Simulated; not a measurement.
Reaction (redistribution): `[CH3][SnH]([F])[SeH]` + `NBF` → `FB[SeH]` + `[CH3][SnH]([NH2])[F]`

Program: an electronic-structure code. Geometries: PBE0-D4/def2-TZVP. ΔE: electronic, gas phase. CBS: MP2 limit from def2 TZ/QZ plus the TZ coupled-cluster correction, frozen cores. This one scheme is used for every species. Functionals use def2-TZVPP. Elements past krypton have def2 core potentials. For Se, Sn outer-core shells are correlated without core-valence functions, which leaves a few kJ/mol of doubt a bond. Scalar relativity is left out up to krypton. Each species was taken in one conformer, which may not be the lowest.

`[CH3][SnH]([F])[SeH]`:

```xyz
9

C     0.443   -1.243   -0.312
Sn    0.269    0.866   -0.162
F    -0.675    1.358   -1.772
Se   -1.136    1.599    1.791
H     0.940   -1.640    0.573
H    -0.556   -1.670   -0.395
H     1.019   -1.492   -1.203
H     1.682    1.817   -0.195
H    -1.986    0.407    1.675
```

`NBF`:

Cartesian coordinates in Å:
```
N -0.182 0.326 -0.625
B 0.120 -0.299 0.579
F 1.400 -0.529 0.892
H -1.125 0.522 -0.908
H 0.522 0.618 -1.282
H -0.734 -0.637 1.345
```

`FB[SeH]`:

Cartesian coordinates in Å:
```
F -1.200 -1.275 -0.562
B -0.544 -0.246 -0.058
Se 1.371 -0.174 -0.322
H -1.136 0.602 0.538
H 1.509 1.093 0.405
```

`[CH3][SnH]([NH2])[F]`:

```xyz
10

C    -0.219   -1.285   -0.937
Sn   -0.235    0.698   -0.186
N     0.630    0.822    1.613
F     0.955    1.642   -1.378
H     0.776   -1.707   -0.798
H    -0.951   -1.901   -0.413
H    -0.453   -1.270   -2.001
H    -1.662    1.628   -0.242
H     0.969   -0.029    2.033
H     0.190    1.402    2.311
```

(1) Is it downhill or uphill in electronic energy at CCSD(T)/CBS, and by how much? (Estimate.)

(2) What do these levels give: r2SCAN-D4, ωB97M-V, PBE, PBE0, HF/def2-QZVPP, CCSD/CBS(def2)? (Best estimate.)

Largest T1 diagnostic among the species: 0.013.

## Answers

(1) Computed: Uphill: ΔE = +34.6 kcal/mol.

(2) The program gave: r2SCAN-D4 35.6, ωB97M-V 35.8, PBE 35.0, PBE0 36.1, HF/def2-QZVPP 37.9, CCSD/CBS(def2) 35.2 kcal/mol.

From PBE to PBE0 (25 % exact exchange), in def2-TZVPP and without D4, ΔE moves by +1.1 kcal/mol. In def2-TZVPP, CCSD(T) changes the Hartree–Fock value by −4.4 kcal/mol (the triples alone add −0.6 kcal/mol) and MP2 changes it by −4.0 kcal/mol. At CCSD(T), def2-SVP lies +3.4 kcal/mol from the extrapolated value and def2-TZVPP −1.2 kcal/mol.

Wall times of runs on species here (5 to 10 atoms): PBE0-D4/def2-TZVPP single point (4 runs), 0.45 to 2.2 s each on 2 to 4 threads; CCSD(T)/def2-SVP single point (4 runs), 0.3 to 5 s each on 2 to 4 threads; wB97M-V/def2-TZVPP single point (4 runs), 1.6 to 9 s each on 2 to 4 threads; MP2/def2-QZVPP single point (3 runs), 8 to 15 s each on 2 to 4 threads; CCSD(T)/def2-TZVPP single point (4 runs), 3.1 s to 2.2 min each on 2 to 4 threads; CCSD(T)/def2-QZVPP single point, 2.8 min on 2 threads. They ran on Arm Neoverse V1 or Intel Xeon 6975P-C (where recorded). Some hosts were shared, so the times are rough. The program was a development build.
